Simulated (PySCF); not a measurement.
CH₄CdO, singlet, at a GFN2-xTB geometry (such geometries of metal compounds can be far from the true shape) (core potentials on Cd).

Here is a job for PySCF.
```python
from pyscf import gto, scf, solvent

mol = gto.M(
    atom='''
Cd   -0.00487307   -0.08356923    0.59918158
H    -0.39221381    1.33113832    1.30147417
O     0.25304425   -0.48349664   -1.32900058
C    -0.12122165    0.62238678   -2.08368966
H    -0.34854814    1.53668924   -1.46891107
H     0.69101360    0.88522822   -2.77451626
H    -1.01336810    0.39191938   -2.68462003
''',
    basis='def2-svp',
    ecp={'Cd': 'def2-svp'},
    verbose=3,
)

mf = scf.RHF(mol)
mf = mf.PCM()
mf.with_solvent.method = 'IEF-PCM'
mf.with_solvent.eps = 35.688
mf.with_solvent.vdw_scale = 1.1
mf.kernel()
```

Problem. What does this run give for the total energy, nuclear repulsion energy, Mulliken (on the basis functions themselves) charges in atom order, dipole moment, HOMO energy, HOMO-LUMO gap?

Solution. 
```
Quantity                                                                                                                         Value
------------------------------------------------------------------  ------------------------------------------------------------------
total energy                                                                                                              -281.7759 Eh
nuclear repulsion energy                                                                                                   118.5736 Eh
Mulliken (on the basis functions themselves) charges in atom order  Cd1 1.14, H2 -0.45, O3 -0.92, C4 0.25, H5 0.00, H6 -0.01, H7 -0.01
dipole moment                                                                                                                   4.48 D
HOMO energy                                                                                                                  -10.14 eV
HOMO-LUMO gap                                                                                                                 12.24 eV
```
